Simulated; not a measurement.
Consider the ligand exchange at the Si–C bond: `FC[SiH](F)CCl` + NH₃ → `N[SiH](F)CCl` + `CF`.

Computed with an electronic-structure code on PBE0-D4/def2-TZVP structures; ΔE is electronic, products minus reactants. CBS: MP2 limit from def2 TZ/QZ plus the TZ coupled-cluster correction, frozen cores. This one scheme is used for every species. DFT in def2-TZVPP. B3LYP here is the variant with VWN-RPA as its local correlation; programs differ in this. Each species was taken in one conformer, which may not be the lowest.

`FC[SiH](F)CCl`:

Cartesian coordinates in Å:
```
F 0.604 -1.226 1.685
C 1.230 -0.816 0.511
Si -0.061 -0.272 -0.744
F -0.907 -1.550 -1.209
C -1.236 0.952 0.042
Cl -0.265 2.410 0.403
H 1.830 -1.650 0.132
H 1.911 0.007 0.752
H 0.596 0.314 -1.936
H -1.650 0.585 0.981
H -2.053 1.247 -0.616
```

NH₃:

Cartesian coordinates in Å:
```
N 0.087 0.266 -0.035
H 0.155 -0.027 0.932
H -0.879 0.147 -0.314
H 0.637 -0.385 -0.582
```

`N[SiH](F)CCl`:

```xyz
10

N     1.524   -0.498   -0.274
Si   -0.115   -0.707    0.077
F    -0.390   -1.391    1.504
C    -0.978    0.949    0.205
Cl   -0.998    1.767   -1.380
H     2.096    0.225    0.126
H     2.065   -1.191   -0.761
H    -0.707   -1.595   -0.944
H    -2.013    0.829    0.529
H    -0.483    1.613    0.917
```

`CF`:

Cartesian coordinates in Å:
```
C -0.012 -0.038 -0.046
F 0.261 0.817 0.998
H -0.391 0.541 -0.892
H -0.764 -0.764 0.273
H 0.906 -0.556 -0.333
```

```csv
level,ΔE (kcal/mol)
r2SCAN-D4,-20.0
B3LYP-D4,-20.4
ωB97X-V,-20.1
CCSD(T)/def2-TZVPP,-20.4
```

(1) What does CCSD(T)/CBS give? (An estimate is asked.)

Largest T1 diagnostic among the species: 0.011.

Results:

(1) The calculation gave: -20.5 kcal/mol. The listed levels differ from it by 0.5, 0.1, 0.4, 0.1 kcal/mol.

From PBE to PBE0 (25 % exact exchange), in def2-TZVPP and without D4, ΔE moves by −1.4 kcal/mol. In def2-TZVPP, CCSD(T) changes the Hartree–Fock value by +3.7 kcal/mol (the triples alone add +0.5 kcal/mol) and MP2 changes it by +2.8 kcal/mol.

CCSD(T)/CBS has its own doubt, a few kJ/mol and more with outer-core shells, so smaller differences from it don't rank the levels.

Wall-clock times of runs on species here (4 to 11 atoms): PBE0-D4/def2-TZVPP single point (4 runs), 0.46 to 3 s each; r2SCAN-D4/def2-TZVPP single point (4 runs), 1.4 to 5.5 s each; B3LYP-D4/def2-TZVPP single point (4 runs), 0.8 to 4.7 s each; PBE0-D4/def2-TZVP vibrational analysis (3 runs), 7.5 s to 2.6 min each; PBE0-D4/def2-TZVP relaxation (4 runs), 2.4 to 74 s each; CCSD(T)/def2-TZVPP single point (4 runs), 1.5 s to 3.1 min each. They ran on 2 to 4 threads of various AMD EPYC, Arm Neoverse and Intel Xeon processors (where recorded). Some hosts were shared, and the program was a development build.
